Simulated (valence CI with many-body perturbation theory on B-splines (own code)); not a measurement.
# From CI to CI+MBPT in Fm⁷⁷⁺

Computed by configuration interaction combined with many-body perturbation theory (CI+MBPT): five valence electrons over a frozen Dirac-Fock core [Ar], radial functions for each j: 7 s, 7 p, 8 d, 6 f, 4 g, 1 h, with the one-electron correlation potential Σ1, the two-electron term Σ2, the three-electron term Σ3, Breit, model QED; selected CI, second order for the rest (own B-spline code, finite nucleus).

The last digits are not significant, and no measured levels were compared; by estimate large intervals hold to a few tenths of a per cent, small ones and those within an open d or f shell to about a per cent. Only levels of the ground parity were solved; by the run's estimate the other parity begins above the list, which can be wrong where configurations are misplaced.

Each rung adds one term. CI alone is the Dirac-Coulomb CI over the frozen core; QED comes last and gives the full result, which names the levels. Energies are above (3d3/2^4 3d5/2) J=5/2 on the same rung, in eV.

Levels are named by their leading jj configuration (3d3/2^4 stands for four electrons in 3d with j = 3/2), which in mixed levels can hold well under half, so a name can repeat and another be missing. Letters in brackets count levels of one name in rising energy.

| Level | CI alone | Σ1 | Σ2 | Σ3 | Breit | QED | Full |
| --- | --- | --- | --- | --- | --- | --- | --- |
| (3d3/2^3 3d5/2^2) J=5/2 [a] | 278.09 | +0.691 | +1.251 | +0.201 | -5.032 | +0.690 | 275.89 |
| (3d3/2^3 3d5/2^2) J=11/2 | 298.83 | +0.694 | +1.412 | -0.020 | -11.452 | +0.689 | 290.15 |
| (3d3/2^3 3d5/2^2) J=7/2 [a] | 295.23 | +0.693 | +1.062 | +0.151 | -7.180 | +0.689 | 290.64 |
| (3d3/2^3 3d5/2^2) J=3/2 [a] | 297.54 | +0.695 | +0.786 | +0.054 | -4.502 | +0.689 | 295.26 |
| (3d3/2^3 3d5/2^2) J=9/2 | 307.08 | +0.697 | +1.036 | +0.094 | -8.937 | +0.690 | 300.66 |
| (3d3/2^3 3d5/2^2) J=5/2 [b] | 312.79 | +0.699 | +0.571 | +0.221 | -7.029 | +0.691 | 307.94 |
| (3d3/2^3 3d5/2^2) J=7/2 [b] | 318.84 | +0.700 | +0.625 | +0.006 | -7.259 | +0.689 | 313.60 |
| (3d3/2^3 3d5/2^2) J=1/2 | 320.78 | +0.705 | +0.315 | +0.180 | -5.105 | +0.695 | 317.56 |
| (3d3/2^3 3d5/2^2) J=3/2 [b] | 346.98 | +0.711 | +0.007 | +0.106 | -3.910 | +0.694 | 344.59 |

The middle columns are the shifts that each term adds.

(1) How does the ionisation energy move along the ladder, and which term matters most?

Answers

(1) CI alone 10149, + Σ1 10151, + Σ2 10163, + Σ3 10163, + Breit 10156, + QED 10156 eV. The largest step is Σ2, 12 eV. NIST lists 10160 ± 120 eV (theoretical).

Run time: the run behind this took 75 s on one thread of Arm Neoverse V1. The host was shared with other jobs, which can slow a run.
